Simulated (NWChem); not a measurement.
```tsv
	SMILES	formula	geometry optimised at
A	N#C/N=[CH]\[GeH3]	C2H4GeN2	PBE-D3(BJ)/def2-SVP
B	BBr	BH2Br	PBE-D3(BJ)/def2-SVP
C	[Ge@H]([Cl])([OH])[SiH3]	GeSiH5OCl	PBE0/def2-SVP
D	[OH][Ge][SH]	GeH2SO, singlet	PBE0/def2-SVP
```

### Question
Rank by dipole moment, lowest first, as NWChem gives it at B3LYP/aug-pcseg-1. Flexible species stand in one conformer each, which need not be the lowest.

### Answer
B (0.59 D), D (0.93 D), C (1.75 D), A (4.81 D)
